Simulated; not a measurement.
Reaction (ligand exchange at a B–C bond): `BC(C)=S` + `N[AsH2]` → `B[AsH]N` + `CC=S`

Calculated with an electronic-structure code (gas phase, PBE0-D4/def2-TZVP geometries, no zero-point term in ΔE). CBS: MP2 limit from def2 TZ/QZ plus the TZ coupled-cluster correction, frozen cores. Functionals use def2-TZVPP. B3LYP here is the variant with VWN-RPA as its local correlation; programs differ in this. For As outer-core shells are correlated without core-valence functions, which leaves a few kJ/mol of doubt a bond. Scalar relativity is left out up to krypton. Each species was taken in one conformer, which may not be the lowest. Close contacts that the SMILES don't draw, and that count in the energies: S···B 2.13 Å in `BC(C)=S`.

`BC(C)=S`:

```xyz
9

B    -1.140   -0.935   -0.404
C    -0.218    0.220   -0.005
C     1.158    0.577    0.343
S    -1.565    1.132   -0.118
H    -1.199   -1.260   -1.555
H    -1.612   -1.624    0.454
H     1.818    0.276   -0.479
H     1.469   -0.024    1.204
H     1.289    1.637    0.560
```

`N[AsH2]`:

```xyz
6

N     0.247   -0.757    0.531
As   -0.824    0.211   -0.632
H     1.107   -0.298    0.797
H    -0.267   -0.998    1.368
H     0.165    0.191   -1.791
H    -0.428    1.651   -0.273
```

`B[AsH]N`:

Z-matrix (Å, degrees):
```
B
As 1 1.972
H 1 1.194 2 117.7
H 1 1.195 2 121.3 3 171.6
N 2 1.855 1 107.5 3 154.9
H 2 1.518 1 98.3 3 51.9
H 5 1.010 2 110.2 1 119.3
H 5 1.011 2 113.0 1 -2.5
```

`CC=S`:

Z-matrix (Å, degrees):
```
C
C 1 1.482
H 1 1.096 2 109.7
H 1 1.096 2 109.7 3 116.1
H 1 1.089 2 111.8 3 -122.0
S 2 1.608 1 126.2 3 122.0
H 2 1.094 1 114.7 3 -58.0
```

```
             level  ΔE (kJ/mol)  difference from CCSD(T)/CBS
           PBE0-D4         33.0                         15.0
        r2SCAN0-D4         31.4                         13.4
            revPBE         33.5                         15.5
             B3LYP         24.2                          6.2
             BHLYP         17.6                         -0.4
           LC-ωPBE         28.5                         10.5
     CCSD/def2-SVP         22.9                          4.9
    MP2/def2-TZVPP         24.7                          6.7
     HF/def2-QZVPP          1.2                        -16.8
SCS-MP2/def2-QZVPP         18.4                          0.4
       CCSD(T)/CBS         18.0                            0
```

Largest T1 diagnostic among the species: 0.019.

In def2-TZVPP, CCSD(T) changes the Hartree–Fock value by +17.8 kJ/mol (the triples alone add +4.8 kJ/mol) and MP2 changes it by +23.8 kJ/mol. From BLYP to BHLYP (50 % exact exchange), in def2-TZVPP and without D4, ΔE moves by −9.2 kJ/mol. At CCSD(T), def2-SVP lies +9.6 kJ/mol from the extrapolated value and def2-TZVPP +0.7 kJ/mol.

CCSD(T)/CBS has its own doubt, a few kJ/mol and more with outer-core shells, so smaller differences from it don't rank the levels.

Wall-clock times of runs on species here (6 to 9 atoms): PBE0-D4/def2-TZVPP single point (4 runs), 1 to 3.2 s each; LC-wPBE/def2-TZVPP single point (4 runs), 1 to 3 s each; r2SCAN0-D4/def2-TZVPP single point (4 runs), 1.9 to 6 s each; MP2/def2-QZVPP single point (4 runs), 7 to 22 s each; CCSD(T)/def2-TZVPP single point (4 runs), 10 to 71 s each; PBE0-D4/def2-TZVP vibrational analysis (4 runs), 28 s to 2.1 min each. They ran on 2 to 4 threads of various Arm Neoverse and Intel Xeon processors. The hosts were shared, so the times are rough. The program was a development build.
